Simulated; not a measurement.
The gradient vanishes at this geometry of CH4Si2 (point group C3v).

```xyz
7

C      0.5704     0.0600     0.1428
Si    -1.1819    -0.1243    -0.2960
Si     2.1294     0.2241     0.5335
H     -1.9111     1.1701    -0.1095
H     -1.3258    -0.5433    -1.7264
H     -1.8350    -1.1604     0.5655
H      3.5541     0.3739     0.8902
```
Charge 0, spin multiplicity 1.

Q: A frequency calculation with PBE-D3(BJ)/def2-TZVP, restricted as run follows. What does it show?

A: Saddle of order 2, 304i, 304i cm⁻¹. Modes (cm⁻¹): 304i, 304i, 216, 216, 510, 637, 637, 894, 906, 906, 1379, 2151, 2151, 2151, 2263. The lowest imaginary mode moves mainly H7. Stepping along it and relaxing lowers the energy by 0.171 eV: the bonds are kept (that point against this one: C–Si 1.66/1.83 against 1.62/1.82 Å; sorted bond angles differing by up to 52°), and the point group is then Cs (minimum). The finite-difference Hessian keeps the D3 coordination weights fixed. Another start of this set ends 1.83 eV lower than the final point (an isomer with 1 C–H, 2 C–Si and 1 Si–Si bonds, the other three H on silicon; Cs).
